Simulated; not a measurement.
Geometry (Å), basis def2-TZVPD:
```xyz
3

Mg     0.50445     0.11252     0.03964
F     -0.52264     1.13000    -1.07573
F     -0.14996    -1.28003     1.02289
```

Output of a run of the program:

```
WARN dft: RAYON_NUM_THREADS=1 ignored (pool sized by the plan → 1); use --threads N
Functional definition: SVWN5
integrals: 0.03 GiB planned
702 factors; their error is unknown
mean field: 0.32 GiB planned
mean field evaluation 1: about -10822.3127 eV, gradient 3.1e1 eV
mean field evaluation 2: about -10814.3635 eV, gradient 6.4e1 eV
mean field evaluation 4: about -10825.0694 eV, gradient 7.7e-1 eV
mean field evaluation 8: about -10825.0602 eV, gradient 1.0e-2 eV
mean field evaluation 16: about -10823.1990 eV, gradient 3.4e0 eV
mean field -10825.06016287 eV, -397.8136234963 hartree, gradient 3.1e-5 eV, S^2 0.750544; 0 other end points of the search recorded, 0 dependent functions left out
the calculation of the forces begins
reference -10825.06020768 eV, -397.8136251430 hartree; 16, 15 occupied and 99, 100 virtual orbitals, 702 factors
Total energy: -10825.06020768 eV, -397.8136251430 hartree
Atom 0 at     0.504447     0.112521     0.039635 Å, force    -0.255644    -0.057023    -0.020086 eV/Å
Atom 1 at    -0.522640     1.129999    -1.075733 Å, force     0.147228    -0.096985     0.119324 eV/Å
Atom 2 at    -0.149957    -1.280027     1.022886 Å, force     0.108415     0.154008    -0.099238 eV/Å
Dipole moment:    -0.231501    -0.051638    -0.018190 e Å
```

Problem. Write an input that produces this run.

Solution. One answer among several that fit: 
Input:
```yaml
crystal:
  periodic: [false, false, false]
  atoms:
    - {symbol: Mg, position_ang: [0.50444722, 0.11252104, 0.03963548]}
    - {symbol: F, position_ang: [-0.52263950, 1.12999855, -1.07573318]}
    - {symbol: F, position_ang: [-0.14995679, -1.28002660, 1.02288586]}
basis:
  gaussian:
    orbitals: def2-TZVPD
hamiltonian:
  xc: {name: SVWN5}
total_charge: -1
magnetization: {spin_polarized: true, initial_magnetization: 1}
output: {forces: true}
```
